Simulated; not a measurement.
All-electron atom: the astatine ion At4+ in [Hg] 6p1. All-electron calculation, scalar-relativistic Kohn-Sham, PBE, spin-polarised, spherical densities, finite nucleus; open shells are filled with parallel spins first (spin-orbit coupling, left out, can overturn this in heavy ions); Fermi nuclear charge, rms radius 5.5391 fm. Program: a radial shooting solver on a logarithmic mesh with Libxc functionals.

Normalised radial functions P(r) = r R(r), r in bohr:

r           5p up
0.002013   0.0110
0.00275    0.0182
0.003726   0.0295
0.00505    0.0473
0.006899   0.0756
0.00935    0.1164
0.01267    0.1725
0.01731    0.2435
0.02346    0.3123
0.03205    0.3483
0.04344    0.2962
0.05888    0.1087
0.08043   -0.2045
0.109     -0.4603
0.1477    -0.3926
0.2018     0.1193
0.2735     0.6470
0.3707     0.5403
0.5065    -0.3183
0.6864    -1.1215
0.9302    -1.1989
1.271     -0.6978
1.722     -0.2399
2.334     -0.0450
3.189     -0.0036
4.322     -0.0001
5.857     0.0000
8.002     0.0000

5p up: eigenvalue -158.96 eV, 3 radial nodes at r = 0.0662, 0.190, 0.459 bohr, <r> = 0.894 bohr, 90 % of the charge inside 1.28 bohr.

The calculation behind this took 0.42 s (wall time) on one thread (processor not recorded).
